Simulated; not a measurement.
Results of a calculation; reference values are marked as such.
Ionisation ladder of nobelium, from No to No21+. Each ion is in the ground configuration listed by NIST, and IE = E(next ion) - E(this ion). Level of theory: non-relativistic Kohn-Sham, LDA (Slater exchange, Perdew-Wang correlation), spin-unpolarised, spherical densities, point nucleus; relativity is left out, which matters for an element this heavy (a radial shooting solver on a logarithmic mesh with Libxc functionals).

| species | configuration | E (hartree) | IE, Delta-SCF (eV) | -e(HOMO) (eV) | HOMO | IE, NIST (eV) | kind | error (eV) |
|---|---|---|---|---|---|---|---|---|
| No | [Rn] 5f14 7s2 | -32783.2415 | 5.805 | 3.501 | 7s | 6.626 | exp. | -0.821 |
| No+ | [Rn] 5f14 7s1 | -32783.0281 | 10.660 | 8.205 | 7s | 12.93 | theory | -2.270 |
| No2+ | [Rn] 5f14 | -32782.6364 | 37.499 | 29.115 | 5f | 25.8 | semi-emp. | +11.699 |
| No3+ | [Rn] 5f13 | -32781.2583 | 55.188 | 46.122 | 5f | 41.5 | semi-emp. | +13.688 |
| No4+ | [Rn] 5f12 | -32779.2302 | 74.118 | 64.459 | 5f | 60 | theory | +14.118 |
| No5+ | [Rn] 5f11 | -32776.5064 | 94.154 | 80.769 | 6p | 74 | theory | +20.154 |
| No6+ | [Rn] 5f10 | -32773.0463 | 115.19 | 96.979 | 6p | 97 | theory | +18.2 |
| No7+ | [Rn] 5f9 | -32768.8131 | 137.16 | 113.86 | 6p | 119 | theory | +18.2 |
| No8+ | [Rn] 5f8 | -32763.7727 | 159.98 | 131.37 | 6p | 140 | theory | +20.0 |
| No9+ | [Rn] 5f7 | -32757.8936 | 183.61 | 149.47 | 6p | 170 | theory | +13.6 |
| No10+ | [Rn] 5f6 | -32751.1460 | 208.01 | 168.13 | 6p | 187 | theory | +21.0 |
| No11+ | [Rn] 5f5 | -32743.5017 | 233.14 | 187.34 | 6p | 216 | theory | +17.1 |
| No12+ | [Rn] 5f4 | -32734.9338 | 106.47 | 207.05 | 6p | 246 | theory | -139.5 |
| No13+ | [Hg] 5f7 6p2 | -32731.0210 | 225.63 | 216.90 | 6p | 267 | theory | -41.4 |
| No14+ | [Hg] 5f7 6p1 | -32722.7292 | 243.23 | 234.40 | 6p | 285 | theory | -41.8 |
| No15+ | [Hg] 5f7 | -32713.7907 | 302.81 | 277.08 | 6s | 312 | theory | -9.2 |
| No16+ | [Hg] 5f6 | -32702.6625 | 330.19 | 298.72 | 6s | 341 | theory | -10.8 |
| No17+ | [Hg] 5f5 | -32690.5284 | 358.19 | 320.80 | 6s | 367 | theory | -8.8 |
| No18+ | [Hg] 5f4 | -32677.3650 | 386.82 | 343.32 | 6s | 394 | theory | -7.2 |
| No19+ | [Hg] 5f3 | -32663.1497 | 416.05 | 366.26 | 6s | 422 | theory | -6.0 |
| No20+ | [Hg] 5f2 | -32647.8602 | 445.86 | 389.61 | 6s | 448 | theory | -2.1 |
| No21+ | [Hg] 5f1 | -32631.4749 | 476.26 | 413.37 | 6s | 475 | theory | +1.3 |

Reference values: NIST Atomic Spectra Database (exp. = measured, semi-emp. = semi-empirical, theory = theoretical value adopted there). The ionisation energy per charge of the ion left behind rises most, in proportion, at No2+ ([Rn] 5f14), from 5.330 to 12.500 eV. Against the entries that are not theoretical the mean signed error is +22.0 % and the largest +45.3 %. Relativity is left out here, which matters for elements this heavy. Spin polarisation and multiplet splitting are left out, so open shells lie too high by an amount that depends on their filling. Where the value falls from one ion to the next, the NIST configurations are not the lowest of this model.

Beside tabulated values, note that spin-unpolarised runs miss the spin-polarisation part of the exchange energy of open shells.

Cost: 23 timed runs behind this took 0.11 to 0.14 s of wall time each (median 0.13 s), on one thread (processor not recorded).
